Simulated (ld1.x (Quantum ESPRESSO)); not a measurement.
## Logarithmic derivatives: dysprosium (Dy), PAW

| Item | Value |
| --- | --- |
| Element | dysprosium (Dy) |
| Generator | ld1.x (Quantum ESPRESSO) 7.5 |
| Type | PAW |
| Functional | PBE |
| Relativity | scalar-relativistic |
| Frozen core | [Kr] 4d10 |
| Valence charge | 20 |
| Reference configuration | 4f9.5 5s2 5p6 5d0.5 6s2 6p0 |
| Partial waves | 5s (bound): rcut 1.80, rcutus 2.25 bohr; 6s (bound): rcut 1.80, rcutus 2.25 bohr; 5p (bound): rcut 2.50, rcutus 2.95 bohr; 6p (bound, empty): rcut 2.50, rcutus 2.95 bohr; 5d (bound): rcut 2.00, rcutus 2.75 bohr; 5d channel at 0.75 Ry: rcut 2.00, rcutus 2.75 bohr; 4f (bound): rcut 0.80, rcutus 0.95 bohr; 4f channel at 2.15 Ry: rcut 0.80, rcutus 0.95 bohr |
| Local potential | all-electron potential smoothed inside 2.90 bohr (lloc = -1) |
| Core correction | Bessel-smoothed model core inside 0.60 bohr |
| Augmentation charge | BESSEL, radius 0.65 bohr |

The phase is arctan(r·u′/u) with u = r·R(r), unwrapped; energies in Ry, scanned from -6 to 5 Ry. A pole is an energy at which the radial function vanishes at the test radius. The pseudo phase is shifted by a multiple of π to meet the all-electron one at the reference energy, and phase errors are pseudo minus all-electron; the curves can meet again beyond the range given. Levels narrower than the energy grid can be missing from the lists of poles.

For each channel, where are the poles, and over which energies does the pseudopotential scatter like the atom?

| channel | radius (bohr) | reference energy (Ry) | poles, all-electron | poles, pseudo | unbroken range about the reference energy with phases within 0.05 rad | phase error 1 Ry above the reference energy (rad) |
| --- | --- | --- | --- | --- | --- | --- |
| s | 3.21 | -0.30 | -3.72, 1.53 | -3.72, 1.49 | below 2.9 | -0.002 |
| p | 3.21 | -0.09 | -1.92, 2.67 | -1.92, 1.72 | below 0.4 | -0.143 |
| d | 3.21 | -0.13 | 0.40, 4.72 | 0.40, 4.75 | the whole range | -0.000 |
| f | 3.21 | -0.45 | -0.43, 2.88 | -0.43, 2.88 | below 4.5 | +0.001 |

Phases in the d channel:

| E (Ry) | all-electron | pseudo |
| --- | --- | --- |
| -6.00 | 1.443 | 1.443 |
| -5.74 | 1.440 | 1.440 |
| -5.48 | 1.437 | 1.437 |
| -5.22 | 1.433 | 1.433 |
| -4.96 | 1.429 | 1.429 |
| -4.70 | 1.425 | 1.425 |
| -4.44 | 1.421 | 1.421 |
| -4.18 | 1.416 | 1.416 |
| -3.92 | 1.411 | 1.411 |
| -3.66 | 1.405 | 1.405 |
| -3.40 | 1.399 | 1.399 |
| -3.14 | 1.391 | 1.391 |
| -2.88 | 1.383 | 1.383 |
| -2.62 | 1.373 | 1.373 |
| -2.36 | 1.361 | 1.361 |
| -2.10 | 1.347 | 1.347 |
| -1.84 | 1.329 | 1.329 |
| -1.58 | 1.306 | 1.306 |
| -1.32 | 1.275 | 1.275 |
| -1.06 | 1.227 | 1.227 |
| -0.80 | 1.146 | 1.146 |
| -0.54 | 0.965 | 0.965 |
| -0.28 | 0.289 | 0.289 |
| -0.02 | -1.085 | -1.085 |
| 0.24 | -1.472 | -1.472 |
| 0.50 | -1.613 | -1.613 |
| 0.76 | -1.700 | -1.700 |
| 1.02 | -1.774 | -1.774 |
| 1.28 | -1.859 | -1.859 |
| 1.54 | -1.978 | -1.978 |
| 1.80 | -2.191 | -2.191 |
| 2.06 | -2.665 | -2.664 |
| 2.32 | -3.526 | -3.523 |
| 2.58 | -4.098 | -4.096 |
| 2.84 | -4.344 | -4.342 |
| 3.10 | -4.468 | -4.467 |
| 3.36 | -4.543 | -4.542 |
| 3.62 | -4.594 | -4.593 |
| 3.88 | -4.631 | -4.630 |
| 4.14 | -4.661 | -4.659 |
| 4.40 | -4.686 | -4.684 |
| 4.66 | -4.707 | -4.705 |
| 4.92 | -4.727 | -4.725 |

The calculation behind this took 2.9 s of wall time on one thread (processor not recorded).
